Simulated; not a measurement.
Reaction (cleavage of the Si–B bond): `[SiH3]BOC[SiH3]` + `NC(O)O` → `OC(O)N[SiH3]` + `BOC[SiH3]`

Gas-phase electronic energies from the program, PBE0-D4/def2-TZVP geometries. CCSD(T)/CBS is the MP2 limit (def2-TZVPP, def2-QZVPP) plus CCSD(T) − MP2 in def2-TZVPP, frozen cores. Functionals use def2-TZVPP. B3LYP here is the variant with VWN-RPA as its local correlation; programs differ in this. One conformer a species, not always the lowest.

`[SiH3]BOC[SiH3]`:

Cartesian coordinates in Å:
```
Si 1.266 2.554 0.384
B 0.259 0.824 0.084
O 0.918 -0.339 0.161
C 0.308 -1.612 -0.039
Si -1.561 -1.690 -0.375
H 0.611 3.343 1.468
H 1.213 3.387 -0.852
H 2.694 2.348 0.749
H -0.924 0.818 -0.167
H 0.831 -2.098 -0.870
H 0.522 -2.217 0.848
H -1.944 -1.028 -1.647
H -2.360 -1.140 0.748
H -1.832 -3.149 -0.493
```

`NC(O)O`:

Z-matrix (Å, degrees):
```
C
O 1 1.398
O 1 1.390 2 112.8
N 1 1.431 2 105.1 3 -119.8
H 1 1.101 2 110.0 3 116.0
H 2 0.961 1 107.2 3 -57.5
H 3 0.966 1 105.7 2 -72.1
H 4 1.011 1 110.6 2 -44.7
H 4 1.011 1 110.7 2 -166.0
```

`OC(O)N[SiH3]`:

```xyz
12

O    -1.420    0.468   -1.186
C    -0.152   -0.055   -0.946
O     0.633    0.295   -2.059
N     0.383    0.464    0.260
Si    0.136   -0.286    1.799
H    -1.628    0.315   -2.114
H    -0.199   -1.153   -0.852
H     1.537    0.027   -1.869
H     0.427    1.475    0.225
H     0.418   -1.735    1.626
H    -1.233   -0.144    2.369
H     1.099    0.328    2.748
```

`BOC[SiH3]`:

Cartesian coordinates in Å:
```
B -0.828 1.653 0.974
O 0.265 1.047 0.489
C 0.419 -0.368 0.505
Si 0.434 -1.048 -1.262
H -0.862 2.846 0.895
H -1.714 1.001 1.462
H 1.367 -0.599 1.001
H -0.383 -0.836 1.089
H -0.863 -0.739 -1.918
H 1.541 -0.435 -2.038
H 0.623 -2.522 -1.198
```

```
             level  ΔE (kJ/mol)  difference from CCSD(T)/CBS
            PBE-D4        -44.5                         18.4
         r2SCAN-D4        -57.2                          5.7
           PBE0-D4        -51.0                         11.9
          B3LYP-D4        -64.1                         -1.2
           ωB97X-V        -61.8                          1.1
           ωB97M-V        -64.9                         -2.0
            B2PLYP        -67.1                         -4.2
               PBE        -44.0                         18.9
            r2SCAN        -57.1                          5.8
              PBE0        -50.6                         12.3
             B3LYP        -63.4                         -0.5
     HF/def2-TZVPP        -82.9                        -20.0
    MP2/def2-TZVPP        -71.5                         -8.6
SCS-MP2/def2-TZVPP        -73.2                        -10.3
   CCSD/def2-TZVPP        -64.8                         -1.9
CCSD(T)/def2-TZVPP        -62.1                          0.8
     HF/def2-QZVPP        -84.1                        -21.2
    MP2/def2-QZVPP        -72.4                         -9.5
SCS-MP2/def2-QZVPP        -74.1                        -11.2
      HF/CBS(def2)        -84.2                        -21.3
     MP2/CBS(def2)        -72.3                         -9.4
    CCSD/CBS(def2)        -65.6                         -2.7
       CCSD(T)/CBS        -62.9                            0
```

Largest T1 diagnostic among the species: 0.015.

From PBE to PBE0 (25 % exact exchange), in def2-TZVPP and without D4, ΔE moves by −6.6 kJ/mol. In def2-TZVPP, CCSD(T) changes the Hartree–Fock value by +20.8 kJ/mol (the triples alone add +2.7 kJ/mol) and MP2 changes it by +11.3 kJ/mol.

CCSD(T)/CBS has its own doubt, a few kJ/mol and more with outer-core shells, so smaller differences from it don't rank the levels.

Wall times of runs on species here (9 to 14 atoms): PBE-D4/def2-TZVPP single point (4 runs), 2.1 to 4 s each; B3LYP-D4/def2-TZVPP single point (4 runs), 2.9 to 7.5 s each; wB97X-V/def2-TZVPP single point (4 runs), 6 to 12 s each; wB97M-V/def2-TZVPP single point (4 runs), 8 to 18 s each; MP2/def2-QZVPP single point (4 runs), 16 to 46 s each; CCSD(T)/def2-TZVPP single point (4 runs), 67 s to 18 min each. They ran on 2 to 4 threads of Arm Neoverse V1 or Arm Neoverse V2. The hosts were shared, so the times are rough. The program was a development build.
